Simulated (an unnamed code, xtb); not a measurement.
# Ligand exchange: C3H5F + BH(CH3)I → C2H2FI + BH(CH3)2

Species: C3H5F `C/C=C/F`, singlet; BH(CH3)I, singlet; C2H2FI `F/C=C/I`, singlet; BH(CH3)2, singlet. The partners trade CH3 for I: C–CH3 and B–I bonds give way to C–I and B–CH3.

Shapes, held fixed at every level: PBE0-D4/def2-TZVP. Programs: unnamed code, xtb 6.7.1, xtb 6.7.1 later snapshot. The zero-point and thermal change to 298 K, harmonic and unscaled (PBE0-D4/def2-TZVP), is -5.4 kJ/mol.

```csv
level,kind,ΔH(298 K) (kJ/mol),less CCSD(T)/def2-TZVPP
GFN2-xTB,semi-empirical,+135.6,+47.9
BHLYP-D4/def2-TZVPP,global hybrid,+88.2,+0.5
wB97M-V/def2-TZVPP,range-separated hybrid,+83.5,-4.2
wB97X-V/def2-TZVPP,range-separated hybrid,+84.6,-3.1
MP2/def2-SVP,perturbation theory,+102.2,+14.5
MP2/def2-TZVPP,perturbation theory,+89.9,+2.2
CCSD(T)/def2-SVP,coupled cluster or CI,+102.2,+14.5
CCSD/def2-SVP,coupled cluster or CI,+102.2,+14.5
CCSD(T)/def2-TZVPP,coupled cluster or CI,+87.7,0.0
```

The highest level, CCSD(T)/def2-TZVPP, gives ΔH(298 K) = +87.7 kJ/mol; the levels span +83.5 to +135.6. The column of differences is taken from that level and isn't an error. No measured value is set beside it here. For atoms past krypton def2 sets carry core potentials with scalar relativity. Outer-core shells of I are correlated, in sets that cover them unevenly.

The unnamed code was a development build.
